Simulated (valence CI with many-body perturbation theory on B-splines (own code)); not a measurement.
## Forbidden lines of Ts112+

Computed by relativistic CI+MBPT: three valence electrons over a frozen Dirac-Fock core [He], radial functions for each j: 11 s, 11 p, 10 d, 8 f, 5 g, 2 h, with the one-electron correlation potential Σ1, the two-electron term Σ2, the three-electron term Σ3, Breit, model QED; selected CI, second order for the rest, scaled by the run's own slope (own B-spline code, finite nucleus).

No measured spectrum was set against this ion. As an estimate, large intervals hold to a few tenths of a per cent, small ones and those within an open d or f shell to about a per cent. The start configuration was taken from a lighter ion of the sequence.

Lines 1 to 50 of 119 in falling wavelength, among levels below 4138.0 Ry, chosen from the decays that carry over 1 % of a level's rate. Wavelengths and rates use the calculated energies. Electric multipoles are in the length gauge, E1 and E2 with the static RPA response of the core. Weak lines are less certain than strong ones. Lines between different terms over intervals too small for the method are left out, as are lines whose strength nearly cancels.

Levels are named by their leading jj configuration (3d3/2^4 stands for four electrons in 3d with j = 3/2), which in mixed levels can hold well under half, so a name can repeat and another be missing. Letters in brackets count levels of one name in rising energy.

| λ vac (Å) | Upper | Lower | Type | A (s⁻¹) | Branch % |
| --- | --- | --- | --- | --- | --- |
| 0.9769 | (2s 2p1/2 5g9/2) J=7/2 | (2s 2p1/2 3d5/2) J=3/2 | E2 | 1.88e+13 | 2.6 |
| 0.9763 | (2p1/2^2 5g9/2) J=9/2 | (2p1/2^2 3d5/2) J=5/2 | E2 | 2.25e+13 | 3.1 |
| 0.9763 | (2s 2p1/2 5g9/2) J=9/2 [b] | (2s 2p1/2 3d5/2) J=5/2 [b] | E2 | 1.81e+13 | 2.5 |
| 0.9754 | (2s 2p1/2 5g9/2) J=9/2 [a] | (2s 2p1/2 3d5/2) J=5/2 [a] | E2 | 2.07e+13 | 2.9 |
| 0.9750 | (2s^2 5g9/2) J=9/2 | (2s^2 3d5/2) J=5/2 | E2 | 2.25e+13 | 3.1 |
| 0.9749 | (2s 2p1/2 5g9/2) J=11/2 | (2s 2p1/2 3d5/2) J=7/2 | E2 | 2.25e+13 | 3.1 |
| 0.9195 | (2s 2p1/2 5g7/2) J=5/2 | (2s 2p1/2 3d3/2) J=1/2 | E2 | 1.43e+13 | 1.9 |
| 0.9189 | (2s 2p1/2 5g7/2) J=7/2 [b] | (2s 2p1/2 3d3/2) J=3/2 [b] | E2 | 1.53e+13 | 2.1 |
| 0.9188 | (2p1/2^2 5g7/2) J=7/2 | (2p1/2^2 3d3/2) J=3/2 | E2 | 2.14e+13 | 2.9 |
| 0.9181 | (2s 2p1/2 5g7/2) J=7/2 [a] | (2s 2p1/2 3d3/2) J=3/2 [a] | E2 | 2.00e+13 | 2.7 |
| 0.9177 | (2s^2 5g7/2) J=7/2 | (2s^2 3d3/2) J=3/2 | E2 | 2.09e+13 | 2.8 |
| 0.9176 | (2s 2p1/2 5g7/2) J=9/2 | (2s 2p1/2 3d3/2) J=5/2 | E2 | 2.13e+13 | 2.9 |
| 0.8949 | (2p1/2^2 4f5/2) J=5/2 | (2p1/2^2 3p1/2) J=1/2 | E2 | 3.39e+13 | 1.4 |
| 0.8935 | (2s^2 4f5/2) J=5/2 | (2s^2 3p1/2) J=1/2 | E2 | 3.08e+13 | 1.2 |
| 0.8928 | (2s 2p1/2 4f5/2) J=5/2 [a] | (2s 2p1/2 3p1/2) J=1/2 [a] | E2 | 2.88e+13 | 1.1 |
| 0.8920 | (2s 2p1/2 4f5/2) J=7/2 | (2s 2p1/2 3p1/2) J=3/2 | E2 | 3.44e+13 | 1.4 |
| 0.8522 | (2s 2p1/2 2p3/2) J=3/2 [a] | (2s 2p1/2^2) J=1/2 | M1 | 1.33e+13 | 50.4 |
| 0.8505 | (2s 2p1/2 2p3/2) J=5/2 | (2s 2p1/2^2) J=1/2 | E2 | 6.83e+11 | 77.2 |
| 0.8395 | (2s^2 2p3/2) J=3/2 | (2s^2 2p1/2) J=1/2 | M1 | 1.12e+13 | 24.6 |
| 0.8395 | (2s^2 2p3/2) J=3/2 | (2s^2 2p1/2) J=1/2 | E2 | 8.71e+11 | 1.9 |
| 0.8381 | (2s 2p3/2^2) J=5/2 | (2s 2p1/2 2p3/2) J=5/2 | M1 | 1.08e+13 | 1.9 |
| 0.8378 | (2s 2p3/2 3p3/2) J=7/2 | (2s 2p1/2 3p3/2) J=5/2 | M1 | 1.17e+13 | 3.4 |
| 0.8365 | (2s 2p3/2^2) J=5/2 | (2s 2p1/2 2p3/2) J=3/2 [a] | M1 | 8.52e+12 | 1.5 |
| 0.8264 | (2s 2p1/2 2p3/2) J=5/2 | (2s^2 2p1/2) J=1/2 | M2 | 2.00e+11 | 22.6 |
| 0.5925 | (2s 2p1/2 3p1/2) J=1/2 [a] | (2s 2p1/2 2p3/2) J=3/2 [a] | E2 | 2.59e+13 | 1.4 |
| 0.5912 | (2s^2 3p1/2) J=1/2 | (2s^2 2p3/2) J=3/2 | E2 | 3.14e+13 | 7.5 |
| 0.5912 | (2s^2 3p1/2) J=1/2 | (2s^2 2p3/2) J=3/2 | M1 | 8.00e+12 | 1.9 |
| 0.4935 | (2s 2p1/2 3p3/2) J=3/2 [a] | (2s 2p1/2 2p3/2) J=3/2 [b] | E2 | 6.26e+12 | 1.3 |
| 0.4930 | (2s 2p1/2 3p3/2) J=5/2 | (2s 2p1/2 2p3/2) J=3/2 [b] | E2 | 6.33e+12 | 1.9 |
| 0.4928 | (2s 2p1/2 3p3/2) J=3/2 [b] | (2s 2p1/2 2p3/2) J=1/2 | E2 | 9.38e+12 | 1.1 |
| 0.4923 | (2p1/2^2 3p3/2) J=3/2 | (2p1/2^2 2p3/2) J=3/2 | E2 | 2.44e+13 | 2.1 |
| 0.4897 | (2s 2p1/2 3p3/2) J=5/2 | (2s 2p1/2 2p3/2) J=5/2 | E2 | 1.39e+13 | 4.3 |
| 0.4896 | (2s 2p1/2 3p3/2) J=3/2 [a] | (2s 2p1/2 2p3/2) J=3/2 [a] | E2 | 1.77e+13 | 3.5 |
| 0.4896 | (2s 2p3/2 3p3/2) J=7/2 | (2s 2p3/2^2) J=5/2 | E2 | 1.80e+13 | 5.3 |
| 0.4893 | (2s 2p1/2 3p3/2) J=3/2 [b] | (2s 2p1/2 2p3/2) J=5/2 | E2 | 1.32e+13 | 1.6 |
| 0.4892 | (2s^2 3p3/2) J=3/2 | (2s^2 2p3/2) J=3/2 | E2 | 2.50e+13 | 5.9 |
| 0.4892 | (2p1/2 2p3/2 3p3/2) J=1/2 [b] | (2p1/2 2p3/2^2) J=5/2 | E2 | 3.04e+13 | 1.1 |
| 0.4891 | (2s 2p3/2 3p3/2) J=1/2 [b] | (2s 2p3/2^2) J=3/2 | E2 | 3.12e+13 | 1.3 |
| 0.4881 | (2s 2p3/2 3p3/2) J=1/2 [a] | (2s 2p3/2^2) J=5/2 | E2 | 2.90e+13 | 1.2 |
| 0.3603 | (2s 2p1/2 4p3/2) J=3/2 [a] | (2s 2p1/2 2p3/2) J=3/2 [a] | E2 | 6.86e+12 | 1.2 |
| 0.3603 | (2s 2p1/2 4p3/2) J=5/2 | (2s 2p1/2 2p3/2) J=5/2 | E2 | 5.51e+12 | 2.0 |
| 0.3600 | (2s^2 4p3/2) J=3/2 | (2s^2 2p3/2) J=3/2 | E2 | 9.71e+12 | 3.0 |
| 0.3578 | (2p1/2^2 4f5/2) J=5/2 | (2p1/2^2 2p3/2) J=3/2 | E2 | 2.68e+13 | 1.1 |
| 0.3565 | (2s 2p1/2 4f7/2) J=7/2 [a] | (2s 2p1/2 2p3/2) J=3/2 [b] | E2 | 2.93e+13 | 1.2 |
| 0.3562 | (2s 2p1/2 4f7/2) J=5/2 | (2s 2p1/2 2p3/2) J=1/2 | E2 | 7.24e+13 | 3.1 |
| 0.3561 | (2s 2p1/2 4f7/2) J=7/2 [b] | (2s 2p1/2 2p3/2) J=3/2 [b] | E2 | 6.12e+13 | 2.6 |
| 0.3561 | (2p1/2^2 4f7/2) J=7/2 | (2p1/2^2 2p3/2) J=3/2 | E2 | 1.08e+14 | 4.6 |
| 0.3558 | (2s^2 4f5/2) J=5/2 | (2s^2 2p3/2) J=3/2 | E2 | 2.71e+13 | 1.1 |
| 0.3545 | (2s 2p1/2 4f7/2) J=7/2 [a] | (2s 2p1/2 2p3/2) J=3/2 [a] | E2 | 8.01e+13 | 3.4 |
| 0.3544 | (2s 2p1/2 4f7/2) J=9/2 | (2s 2p1/2 2p3/2) J=5/2 | E2 | 1.10e+14 | 4.7 |

Timing: the calculation behind this took 1.9 min (wall time) on one thread of Arm Neoverse V2. The host was shared, so the time is rough.
